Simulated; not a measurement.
Values are calculated unless marked as measured or tabulated.
Coulomb parameter of the 5f shell of the californium ion Cf3+ in the model configuration [Rn] 5f8 6d1, as a second difference U = [E(n + 0.25) + E(n - 0.25) - 2 E(n)] / (0.25)^2 with all orbitals relaxed. "Bare": the charge of the atom changes with n. "Screened": the 6d shell takes up the change at fixed total charge, which measures U(5f,5f) + U(6d,6d) - 2 U(5f,6d). Code: a radial shooting solver on a logarithmic mesh with Libxc functionals. Model: scalar-relativistic Kohn-Sham, SCAN, spin-unpolarised, spherical densities, finite nucleus; meta-GGA in the generalised Kohn-Sham scheme; Fermi nuclear charge, rms radius 5.84 fm (estimated from 0.836 A^(1/3) + 0.57 fm).

[
 {"case": "start", "configuration": "[Rn] 5f8 6d1", "E - E(n) (eV)": "0.000"},
 {"case": "bare +0.25", "configuration": "[Rn] 5f8.25 6d1", "E - E(n) (eV)": "-8.878"},
 {"case": "bare -0.25", "configuration": "[Rn] 5f7.75 6d1", "E - E(n) (eV)": "9.858"},
 {"case": "screened +0.25", "configuration": "[Rn] 5f8.25 6d0.75", "E - E(n) (eV)": "-3.031"},
 {"case": "screened -0.25", "configuration": "[Rn] 5f7.75 6d1.25", "E - E(n) (eV)": "3.217"}
]

U(bare) = 15.668 eV, U(screened by 6d) = 2.988 eV, against the Slater integral F0(5f,5f) = 22.674 eV with frozen orbitals.

Time and hardware: 5 timed runs behind this took 0.16 s of wall time each, on one thread (processor not recorded).
